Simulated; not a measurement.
Consider the hydrogenolysis of a C–C bond: `C[CH2][Al]([OH])[F]` + H₂ → `[CH3][Al]([OH])[F]` + CH₄.

Calculated with an electronic-structure code (gas phase, PBE0-D4/def2-TZVP geometries, no zero-point term in ΔE). CCSD(T)/CBS adds triple-zeta CCSD(T) − MP2 to the extrapolated MP2 energy (def2 sets, frozen cores). This one scheme is used for every species. Functionals use def2-TZVPP. HSE06 is defined as in plane-wave codes. One conformer a species, not always the lowest.

```tsv
level	ΔE (kJ/mol)
r2SCAN-D4	-88.5
HSE06-D4	-86.8
revPBE	-91.0
HSE06	-90.7
CAM-B3LYP	-95.0
CCSD(T)/def2-SVP	-84.5
SCS-MP2/def2-QZVPP	-86.2
HF/CBS(def2)	-103.8
```

(1) What does CCSD(T)/CBS give? (Best estimate.)

Largest T1 diagnostic among the species: 0.012.

Results:

(1) The program gave: -86.1 kJ/mol. The listed levels differ from it by -2.4, -0.7, -4.9, -4.6, -8.9, 1.6, -0.1, -17.7 kJ/mol.

From BLYP to BHLYP (50 % exact exchange), in def2-TZVPP and without D4, ΔE moves by −3.1 kJ/mol. Leaving LDA and LC-ωPBE aside and taking each functional with its dispersion term where it has one, the values, not all of them listed here, spread over 17.0 kJ/mol, from B97M-V to revPBE-D4. LDA lies +5.9 kJ/mol from PBE without D4. In def2-TZVPP, CCSD(T) changes the Hartree–Fock value by +17.0 kJ/mol (the triples alone add +3.3 kJ/mol) and MP2 changes it by +19.3 kJ/mol.

CCSD(T)/CBS has its own doubt, a few kJ/mol and more with outer-core shells, so smaller differences from it don't rank the levels.

Wall-clock times of runs on species here (2 to 11 atoms): revPBE-D4/def2-TZVPP single point (4 runs), 0.1 to 1.6 s each; r2SCAN-D4/def2-TZVPP single point (4 runs), 0.2 to 3.5 s each; B97M-V/def2-TZVPP single point (4 runs), 0.15 to 7 s each; PBE0-D4/def2-TZVP vibrational analysis (4 runs), 0.15 s to 1.8 min each. They ran on 2 to 4 threads of Arm Neoverse V2 (where recorded). Some hosts were shared, so the times are rough. The program was a development build.
